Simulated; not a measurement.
A nudged elastic band was laid between two geometries of CH$_{6}$AlBS (10 atoms, charge 0, multiplicity 1).

These are results of an electronic-structure code, RKS r2SCAN-D4/def2-SVP, not measurements.

* movable images: 7
* climbing image: yes
* spring: 5.0 eV/Å²
* optimiser: quadratic models (default)
* start path: through a guess of the saddle point
* force threshold: 0.05 eV/Å
* iteration limit: 60
* end points: relaxed

Initial state:

```xyz
10
Properties=species:S:1:pos:R:3
C -0.241 1.969 0.405
Al -0.491 0.076 -0.027
B 1.054 -1.393 -0.160
S 0.640 -3.072 -0.568
H -1.146 2.452 0.809
H 0.588 2.144 1.112
H 0.024 2.525 -0.515
H -1.967 -0.464 -0.356
H 2.246 -1.267 0.007
H -0.708 -2.968 -0.707
```

Final state:

```xyz
10
Properties=species:S:1:pos:R:3
C -0.224 2.056 0.514
Al -0.460 0.132 0.878
B 0.327 -1.394 -0.260
S 0.504 -3.200 -0.403
H -0.746 2.686 1.253
H 0.844 2.336 0.540
H -0.608 2.329 -0.484
H -0.303 -0.735 -1.094
H 1.342 -0.776 0.075
H -0.675 -3.433 -1.019
```

Problem. What changes between the two ends?

Solution. Bonds broken: Al2–H8. Bonds formed: B3–H8.

Problem. Give the energies along the band, and the barrier.

Solution. The forces met the threshold. The highest image is number 4 of 0 to 8, 0.78 eV above the first end and 0.50 eV above the last; the last end lies 0.28 eV above the first. A vibrational analysis at the climbing image gives one clearly imaginary mode, 557i cm⁻¹: a first-order saddle point. The orbitals stay closed-shell, which can raise the energy where a bond breaks towards radicals; this wasn't checked here.

```json
{"image": "0", "path coordinate (Å)": "0.00", "energy (eV)": "0.00", "Al2–H8 (Å)": "1.61", "B3–H8 (Å)": "3.17"}
{"image": "1", "path coordinate (Å)": "1.23", "energy (eV)": "0.00", "Al2–H8 (Å)": "1.60", "B3–H8 (Å)": "3.20"}
{"image": "2", "path coordinate (Å)": "2.47", "energy (eV)": "0.00", "Al2–H8 (Å)": "1.60", "B3–H8 (Å)": "3.25"}
{"image": "3", "path coordinate (Å)": "3.70", "energy (eV)": "0.17", "Al2–H8 (Å)": "1.60", "B3–H8 (Å)": "2.84"}
{"image": "4", "path coordinate (Å)": "4.93", "energy (eV)": "0.78", "Al2–H8 (Å)": "1.69", "B3–H8 (Å)": "1.80"}
{"image": "5", "path coordinate (Å)": "6.13", "energy (eV)": "0.31", "Al2–H8 (Å)": "2.05", "B3–H8 (Å)": "1.26"}
{"image": "6", "path coordinate (Å)": "7.32", "energy (eV)": "0.28", "Al2–H8 (Å)": "2.13", "B3–H8 (Å)": "1.24"}
{"image": "7", "path coordinate (Å)": "8.51", "energy (eV)": "0.28", "Al2–H8 (Å)": "2.18", "B3–H8 (Å)": "1.24"}
{"image": "8", "path coordinate (Å)": "9.71", "energy (eV)": "0.28", "Al2–H8 (Å)": "2.16", "B3–H8 (Å)": "1.24"}
```

Problem. What is the geometry of the highest image?

Solution. 
```xyz
10
Properties=species:S:1:pos:R:3
C -0.336 2.097 0.559
Al 0.108 0.244 0.157
B 0.744 -1.577 -0.326
S 0.020 -3.238 -0.420
H -1.381 2.319 0.283
H -0.199 2.356 1.620
H 0.300 2.773 -0.039
H -0.068 -0.390 -1.404
H 1.813 -1.473 -0.894
H -0.999 -3.113 0.462
```

Problem. What are the harmonic wavenumbers there?

Solution. 557i, 66, 84, 198, 225, 365, 437, 530, 619, 679, 723, 756, 886, 914, 1032, 1199, 1414, 1420, 1610, 2555, 2672, 3030, 3127, 3148 cm⁻¹.

Run time: 6.1 min on 2 threads of Arm Neoverse V2, with other jobs on the host, peak memory 0.15 GiB.
